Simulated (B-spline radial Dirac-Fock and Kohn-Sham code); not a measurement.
Run log: At³⁺

ΔSCF core binding energies without Breit or QED terms, calculated with a radial finite-basis atomic code. Keys: rel is the Hamiltonian (dirac, or spin-free x2c and nr, where L3 and M5 stand for the whole 2p and 3d shells), method is hf or an exchange,correlation pair (spin-unpolarised, also for the hole states), nuc the nuclear model, radius_factor scales its radius, rmax is the box in bohr, h the logarithmic mesh step, order the B-spline order, points the quadrature points per cell, c_factor scales the speed of light, and damp, ndamp, maxit and tol steer the iteration. The run stops when the commutator error falls below 10·tol·max(1, Z/10), or the numerical noise floor, and the energy has settled to about 1e-8 Ha; the virial ratio is −V/T.

Input (task.json):

```json
{"items": [{"Z": 85, "q": 3, "cfg": [[1, 0, 2], [2, 0, 2], [2, 1, 6], [3, 0, 2], [3, 1, 6], [3, 2, 10], [4, 0, 2], [4, 1, 6], [4, 2, 10], [4, 3, 14], [5, 0, 2], [5, 1, 6], [5, 2, 10], [6, 0, 2], [6, 1, 2]], "A": 210, "rrms": 5.5391, "do": "settings", "holes": ["K", "L3", "M5"],
  "settings": [{"rel": "dirac", "method": "hf", "nuc": "fermi", "radius_factor": 1.0, "rmax": 45.0, "h": 0.3, "order": 8, "points": 10, "c_factor": 0.3772, "maxit": 56, "damp": 0.5, "ndamp": 3, "tol": 1e-08}]}]}
```

Command: `python xray2_run.py task.json out`

Ground-state iterations:

```
iter   energy (Ha)        error
   1   -23120.52102872  1.19e+01
   2   -22899.49393586  4.10e+00
   3   -23239.42178969  1.63e+00
   4   -23265.77695916  4.10e-01
   5   -23267.17168848  2.15e-01
   6   -23267.55105951  1.31e-01
   7   -23267.71459316  5.05e-03
   8   -23267.71480765  4.70e-04
   9   -23267.71481084  8.89e-05
  10   -23267.71481095  5.55e-06
  11   -23267.71481095  5.97e-07
```

The ground state converged in 11 iterations, with total energy -23267.71481 Ha, virial ratio 1.36316 and highest orbital energy -47.06 eV. ΔSCF binding energies: K (1s) 60543.4 eV, L3 (2p3/2) 17135.9 eV, M5 (3d5/2) 2594.9 eV.

Task: One setting is unsound. Which, and why?

Result: c_factor makes c so small that Zα exceeds 1, so any numbers that come out have no meaning. With the default settings (Dirac Hartree-Fock): The ground state converged in 10 iterations, with total energy -22907.71400 Ha, virial ratio 1.84857 and highest orbital energy -35.56 eV. ΔSCF binding energies: K (1s) 96318.2 eV, L3 (2p3/2) 14291.3 eV, M5 (3d5/2) 2826.0 eV.
